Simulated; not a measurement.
Saddle point of C$_{2}$H$_{7}$ClSi, closed shell (C₂H₇ClSi (C[SiH](C)Cl) → C₂H₆Si (C=[SiH]C) + HCl; bonds formed: Cl2–H4; bonds broken: Si1–Cl2, C3–H4), PBE0-D4/def2-TZVP structure:

Si1  (-0.321, 0.547, 0.301)
Cl2  (0.208, 0.003, -2.557)
C3  (1.368, 0.850, 0.194)
H4  (0.922, 0.427, -1.350)
H5  (-1.285, 1.640, 0.056)
C6  (-1.068, -1.103, 0.649)
H7  (1.752, 1.859, 0.091)
H8  (2.100, 0.094, 0.456)
H9  (-1.596, -1.086, 1.607)
H10  (-0.295, -1.871, 0.687)
H11  (-1.786, -1.359, -0.133)
(Å)

Energies are electronic, without zero-point energy. Barriers and step energies count from the start structure reached by relaxing down the imaginary mode; all methods use the PBE0-D4 structures, on which another method's saddle can fall below an end. Basis: def2-TZVPP, with def2-QZVPP for the basis limit; cores frozen in the correlated methods. B3LYP uses VWN-RPA correlation. Extrapolation: Hartree–Fock as exp(−7.88 √X), correlation as X^−2.97.

```tsv
method	barrier (kcal/mol)	step energy (kcal/mol)
SPW92	70.38	71.21
PBE-D4	71.72	69.34
BLYP-D4	70.96	66.62
r2SCAN-D4	?	74.21
B97M-V	?	74.60
PBE0-D4	78.28	74.67
B3LYP-D4	76.65	71.44
r2SCAN0-D4	81.33	77.46
BHLYP-D4	84.08	77.49
CAM-B3LYP-D4	?	74.72
wB97X-V	83.40	77.79
wB97M-V	81.09	75.66
B2PLYP	79.65	73.07
PBE-QIDH	83.17	78.03
RPA on PBE	80.15	71.78
HF	93.52	81.65
MP2	81.46	75.36
CCSD	84.32	75.38
CCSD(T)	81.64	73.61
```

(1) Fill in the withheld barriers. (An estimate is asked for; the value comes from the calculation.)

T1 diagnostic: at most 0.013.

## Answers

(1) The calculation gives: B97M-V 79.84; CAM-B3LYP-D4 80.54; r2SCAN-D4 77.17 kcal/mol. Each is the energy of the saddle less that of the start structure, by the same method.

For comparison, the barrier by CCSD(T) at an estimated basis limit (MP2 extrapolated from triple and quadruple zeta, plus CCSD(T) − MP2 in triple zeta) is 81.34 kcal/mol.

For scale, one of the runs: CCSD(T)/def2-TZVPP, 244 basis functions (an equivalent command: `dft run in.yaml --threads 4`). The run took 99 s on 4 CPU threads (shared host), with 4.6 GiB of host memory at its peak.
